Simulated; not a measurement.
A set of 12 reactions (group exchange), with CCSD(T)/CBS values in kJ/mol:

| reaction | ΔE |
| --- | --- |
| `C#[C][InH2]` + `[CH3][Sb]([NH2])[SiH3]` → `[NH2][Sb]([SiH3])[InH2]` + `C#CC` | -60.3 |
| `CC[Si]SC` + `C#CN` → `CC[Si]N` + `C#CSC` | -38.6 |
| `[SiH3][O][Mg][SH]` + `CC(C)Cl` → `[SiH3][O][Mg][Cl]` + `CC(C)S` | -68.4 |
| `B[SiH2][SbH][CH3]` + `CC(=O)C=O` → `B[SiH2]C=O` + `[CH3][SbH][C](C)=O` | 110.0 |
| `N[SiH]([SiH3])[SiH3]` + `CC=S` → `[SiH3][SiH2][SiH3]` + `CC(N)=S` | 14.4 |
| `FCO[SiH3]` + `C=C(F)SC` → `C=C(F)S[SiH3]` + `COCF` | 68.4 |
| `C[SiH2][AlH][OH]` + CH₄ → `[CH3][AlH][SiH2]C` + H₂O | 148.4 |
| `C[C](C)([AlH2])S` + `[SiH3]P` → `[AlH2][SiH2]P` + `CC(C)S` | -24.7 |
| `C=C(F)N[SiH3]` + `C[O][Cd][NH2]` → `[NH2][Cd][O][SiH3]` + `C=C(F)NC` | -95.8 |
| `CB(O)OCF` + `C=[Se]` → `CB(O)C=[Se]` + `OCF` | 95.6 |
| `CCCCCCl` + `C=CCC` → `C=CCCCCCC` + `CCl` | 12.6 |
| `[CH3][Zr]([OH])([OH])[OH]` + `FC1C=C1S` → `[OH][Zr]([OH])([OH])[SH]` + `CC1=CC1F` | -146.8 |

Computed with an electronic-structure code on PBE0-D4/def2-TZVP structures; ΔE is electronic, products minus reactants. CBS: MP2 limit from def2 TZ/QZ plus the TZ coupled-cluster correction, frozen cores. This one scheme is used for every species. DFT in def2-TZVPP. B3LYP here is the variant with VWN-RPA as its local correlation; programs differ in this. Elements past krypton have def2 core potentials. For Cd, In, Mg, Sb, Se, Zr outer-core shells are correlated without core-valence functions, which leaves a few kJ/mol of doubt a bond. Scalar relativity is left out up to krypton. Each species was taken in one conformer, which may not be the lowest. Close contacts that the SMILES don't draw, and that count in the energies: H···B 1.38 Å in `B[SiH2][SbH][CH3]`.

(1) Give the mean, mean absolute and largest difference (level minus CCSD(T)/CBS, kJ/mol) for: PBE-D4, PBE0-D4, B3LYP-D4, ωB97X-V, ωB97M-V, B2PLYP, PBE, B3LYP, HF/def2-TZVPP, SCS-MP2/def2-TZVPP, MP2/def2-QZVPP, SCS-MP2/def2-QZVPP, HF/CBS(def2), CCSD/CBS(def2). (Best estimate.)

The largest T1 diagnostic in the set is 0.017, for `[OH][Zr]([OH])([OH])[SH]` (customary mark 0.02).

CCSD(T)/CBS is a level of theory with its own doubt, and the functionals carry their triple-zeta basis error, so these figures describe this set and don't rank the functionals.

Results:

(1) The calculation gave: 
| level | mean | mean absolute | largest |
| --- | --- | --- | --- |
| PBE-D4 | -1.1 | 10.7 | -21.6 |
| PBE0-D4 | -1.4 | 8.2 | -19.1 |
| B3LYP-D4 | -0.2 | 4.7 | -15.3 |
| ωB97X-V | -0.3 | 4.1 | -12.6 |
| ωB97M-V | 1.1 | 2.8 | -8.2 |
| B2PLYP | 0.4 | 3.9 | -11.4 |
| PBE | -1.3 | 10.4 | -22.2 |
| B3LYP | -0.6 | 6.2 | -21.0 |
| HF/def2-TZVPP | -3.4 | 14.8 | -61.5 |
| SCS-MP2/def2-TZVPP | 1.3 | 4.9 | 16.7 |
| MP2/def2-QZVPP | 1.3 | 4.0 | 14.3 |
| SCS-MP2/def2-QZVPP | 0.8 | 4.3 | 9.1 |
| HF/CBS(def2) | -3.4 | 15.2 | -62.5 |
| CCSD/CBS(def2) | -0.5 | 2.0 | -8.4 |

Wall times of runs on species here (3 to 24 atoms): PBE-D4/def2-TZVPP single point (47 runs), 0.25 to 11 s each on 2 to 4 threads, plus one NVIDIA H100 GPU for 3 of the runs; wB97X-V/def2-TZVPP single point (47 runs), 0.5 to 16 s each on 2 to 4 threads, plus one NVIDIA H100 GPU for 3 of the runs; CCSD(T)/def2-QZVPP single point (6 runs), 1.4 s to 2.9 min each on 2 to 4 threads, plus one NVIDIA H100 GPU for one of the runs; PBE0-D4/def2-TZVP vibrational analysis (40 runs), 0.8 s to 4.2 min each on 2 to 4 threads, plus one NVIDIA H100 GPU for one of the runs. They ran on various AMD EPYC, Arm Neoverse and Intel Xeon processors (where recorded). Some hosts and some GPUs were shared, and the program was a development build.
